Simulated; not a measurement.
Results of a calculation; reference values are marked as such.
Species: Lr97+. Configuration: [He] 2s2 2p2.

Level of theory: scalar-relativistic Kohn-Sham, PBE, spin-polarised, spherical densities, point nucleus; open shells are filled with parallel spins first (spin-orbit coupling, left out, can overturn this in heavy ions) (a radial shooting solver on a logarithmic mesh with Libxc functionals).

Energy parts (Ry):
| part | energy |
|---|---|
| total | -37186.0892 |
| kinetic | 53254.2161 |
| electron-nucleus | -91253.6633 |
| Hartree | 1109.9271 |
| exchange-correlation | -296.5690 |

Orbitals (lengths in bohr, moments of r in powers of bohr; r(max) is where P^2 peaks; r(90%) holds 90 % of the orbital's charge):
orbital,occ.,eigenvalue (Ry),<r^4>,r(90%),r(max)
1s up,1,-12335.29,1.019e-07,0.0213,0.006444
1s down,1,-12331.31,1.017e-07,0.0213,0.006442
2s up,1,-3107.056,0.00001182,0.0730,0.03939
2s down,1,-3098.925,0.00001187,0.0731,0.03941
2p up,2,-2642.744,0.00001178,0.0730,0.03477
2p down,0,-2634.022,0.00001186,0.0731,0.03480
3s up,0,-1290.713,0.0003098,0.164,0.1069
3s down,0,-1288.089,0.0003113,0.165,0.1070
3p up,0,-1155.075,0.0003632,0.172,0.1099
3p down,0,-1152.430,0.0003655,0.172,0.1100
3d up,0,-1088.275,0.0002382,0.155,0.08722
3d down,0,-1085.226,0.0002405,0.156,0.08746

The highest occupied level is 2p up at -35956 eV. Summed over all electrons, <r^2> = 0.01045 bohr^2, which gives a Langevin (diamagnetic) susceptibility term of -0.00827 x 10^-6 cm^3/mol. Spin moment in Bohr magnetons: 2. For comparison, the ionisation energy in NIST's Atomic Spectra Database is 41600 eV (theoretical). In exact Kohn-Sham theory the highest level is minus the ionisation energy, but local and semilocal functionals leave it too shallow, through self-interaction and a potential that decays too fast; potentials with the right tail come closer.

Time and hardware: the calculation behind this took 0.1 s on one thread (processor not recorded).
